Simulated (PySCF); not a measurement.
## 31P chemical shifts

Theory: GFN2-xTB geometry, PBE0/pcSseg-1 with gauge-including orbitals, in PySCF 2.14.0 with density-fitted response routines (fast rotation and ring inversion assumed for equivalent nuclei, isolated molecule, relativity neglected, a single conformation).

Shieldings were converted by a linear fit to measured shifts: 31P: δ = 270.09 − 0.828σ (rms 18.1 ppm, 64 shifts vs H3PO4, solution or neat liquid). Occasional misses reach two or three times the rms, and more in compound classes unlike the fitted ones.

Question: Give the 31P shifts of `C#CC/P=P/CCCO`, `C#C[P@@](C)(=O)C=C`, `CC=P1(N(C)C)C=C1`, `C[SiH](C)[SiH2]P`, `Cc1coc(C)p1`, `C=C[P@@]1(=N)CC[C@H]1C`.

Answer: 
```tsv
compound	environment	δ (ppm)
[CH:1]#[C:2][CH2:3]/[P:4]=[P:5]/[CH2:6][CH2:7][CH2:8][OH:9]	P5: phosphorus bonded to C, P	564.3
[CH:1]#[C:2][CH2:3]/[P:4]=[P:5]/[CH2:6][CH2:7][CH2:8][OH:9]	P4: phosphorus bonded to C, P	540.8
C#C[P@@](C)(=O)C=C	phosphorus bonded to 3 C, O	-14.1
CC=P1(N(C)C)C=C1	phosphorus bonded to 3 C, N, in a 3-membered ring	-39.5
C[SiH](C)[SiH2]P	phosphorus bonded to Si, 2 H	-244.9
Cc1coc(C)p1	phosphorus bonded to 2 C, in a 5-membered ring	109.0
C=C[P@@]1(=N)CC[C@H]1C	phosphorus bonded to 3 C, N, in a 4-membered ring	6.4
```

Question: Match the shifts 253.2, 227.2, 169.9, 34.6, -85.5, -150.7 ppm to `CPc1ccco1`, `C/C=P/N1CCCC1`, `O=C=PC1CCC1`, `Fc1cpccn1`, `Fc1ccpcn1`, `CC[P@]1(=N)C=CCC1`.

Answer: 253.2: Fc1cpccn1 (phosphorus bonded to 2 C, in a 6-membered ring); 227.2: C/C=P/N1CCCC1 (phosphorus bonded to C, N); 169.9: Fc1ccpcn1 (phosphorus bonded to 2 C, in a 6-membered ring); 34.6: CC[P@]1(=N)C=CCC1 (phosphorus bonded to 3 C, N, in a 5-membered ring); -85.5: CPc1ccco1 (phosphorus bonded to 2 C, H); -150.7: O=C=PC1CCC1 (phosphorus bonded to 2 C).

Time and hardware: 12 timed runs behind this (PBE0/pcSseg-1 NMR shielding; inputs of 10 to 20 atoms) took 13 s to 1.9 min of wall time each (median 53 s), on one thread of various AMD EPYC, Arm Neoverse and Intel Xeon processors (where recorded). Some hosts were shared with other jobs, which can slow a run.
